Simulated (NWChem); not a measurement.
System: CH7BO; SMILES of its parts B.OC

The following NWChem deck was run.

```
start job
memory heap 200 mb stack 900 mb global 1100 mb
geometry units angstroms noautosym nocenter noautoz
  B     -0.255256     1.412396     0.011451
  H     -0.911315     1.370954    -1.023150
  H     -0.920802     1.413528     1.032440
  H      0.668891     2.208060    -0.005128
  C     -0.294140    -1.194585    -0.021079
  O      0.525078    -0.032186     0.061248
  H     -0.883144    -1.191580    -0.950645
  H     -0.974952    -1.152887     0.836749
  H      0.336626    -2.091968     0.045336
  H      1.187666    -0.028638    -0.641222
end
basis spherical
  * library def2-svp
end
dft
  xc b3lyp
  iterations 150
  mulliken
end
task dft energy
esp
  recalculate
  probe 0.07
  range 0.3
  factor 1.0
  spacing 0.02
end
task esp
```

Geometry: optimised at PBE0/def2-SVP. B3LYP is NWChem's, with the RPA form of VWN correlation.

Atomic charges in e: unrestrained fits to the electrostatic potential beside Mulliken populations; buried atoms are poorly determined by the fit.

Atoms are numbered as in the input.

Q: Give the results of this calculation. (B3LYP/def2-SVP.) Quantities: ESP B1; Mulliken B1; ESP C5; Mulliken C5; ESP O6; Mulliken O6; relative RMS misfit of the potential (%).

A: 
```json
{
 "ESP B1": "0.13",
 "Mulliken B1": "-0.07",
 "ESP C5": "0.19",
 "Mulliken C5": "0.17",
 "ESP O6": "-0.31",
 "Mulliken O6": "-0.18",
 "relative RMS misfit of the potential (%)": "18"
}
```
